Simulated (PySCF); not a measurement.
Several molecules and their computed UV-vis stick spectra, shuffled. Computed, not measured: TDDFT CAM-B3LYP/def2-SVPD, vertical, gas phase, core orbitals frozen in the response (PySCF 2.14.0, density-fitted response routines). Geometries: PBE0-D3(BJ)/def2-SVP; one conformer of each isolated species. Triplets are in the Tamm–Dancoff approximation.

A. `[SiH]1(C#C)N[SiH2]N1`
B. `BCBc1ccccc1`
C. `C/N=C\C1=CC=C(F)C=C1`

Lowest singlet levels (six at most, fewer where fewer were computed) with oscillator strengths:

1. 218 nm (f 0.036); 217 nm (f 0.000); 209 nm (f 0.000); 200 nm (f 0.003); 198 nm (f 0.001); 183 nm (f 0.002); T1 4.79 eV
2. 280 nm (f 0.004); 239 nm (f 0.005); 225 nm (f 0.281); 200 nm (f 0.024); 189 nm (f 0.229); 186 nm (f 0.497); T1 3.63 eV
3. 261 nm (f 0.018); 248 nm (f 0.283); 234 nm (f 0.003); 225 nm (f 0.021); 218 nm (f 0.005); 199 nm (f 0.030); T1 3.63 eV

Task: Which spectrum belongs to which structure?

Result: 1 = A, 2 = C, 3 = B.
- A: S1 at 5.68 eV, HOMO→LUMO (92%); Löwdin shares by element: HOMO nitrogen 75%, silicon 10%; LUMO carbon 32%, silicon 31% (atoms not listed hold the other 38%); HOMO -8.69 and LUMO 0.26 eV; point group Cs, 2 of its 6 listed states under f = 0.0005.
- B: S1 at 4.75 eV, HOMO→LUMO (81%), HOMO-1→LUMO+2 (10%); Löwdin shares by element: HOMO carbon 81% or more (atoms not listed hold the other 19%); LUMO boron 39%, carbon 21% or more (atoms not listed hold the other 40%); HOMO -8.74 and LUMO -1.16 eV.
- C: S1 at 4.43 eV, HOMO-1→LUMO (50%), HOMO→LUMO (33%); Löwdin shares by element: HOMO carbon 35% or more, nitrogen 24% (atoms not listed hold the other 41%); LUMO carbon 41% or more, nitrogen 17% (atoms not listed hold the other 42%); HOMO -8.37 and LUMO -0.25 eV.

Cost: 3 timed runs behind this (TDDFT CAM-B3LYP/def2-SVPD; inputs of 12 to 19 atoms) took 2 to 9.9 min of wall time each, on one thread of Arm Neoverse V1 or Arm Neoverse V2. The hosts were shared with other jobs, which can slow a run.
